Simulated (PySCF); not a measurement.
All values below come from PySCF with PBE-D3(BJ)/def2-TZVP // r2SCAN-D4/def2-SVP. Isolated molecules, 0 K electronic values unless said otherwise. One relaxed conformer stands for a flexible species; it need not be the lowest. 

Reference species: [Zn(OCH3)(N(CH3)2)] (neutral, multiplicity 1).

| Quantity | Value |
|---|---|
| HOMO | -4.70 eV |
| charge on the central atom (Mulliken) | 0.25 e |
| coordination number | 2 |

Changed species: [Zn(OCH3)2] (0 of 2 OCH3 replaced by N(CH3)2; the reference has 1 of 2 OCH3 replaced by N(CH3)2).

### Question
What does the change do to the HOMO, charge on the central atom (Mulliken) and coordination number?

### Answer
the HOMO decreases by 1.25 eV, to -5.95 eV; the charge on the central atom (Mulliken) goes up by 0.20 e, to 0.45 e; the coordination number hardly moves.
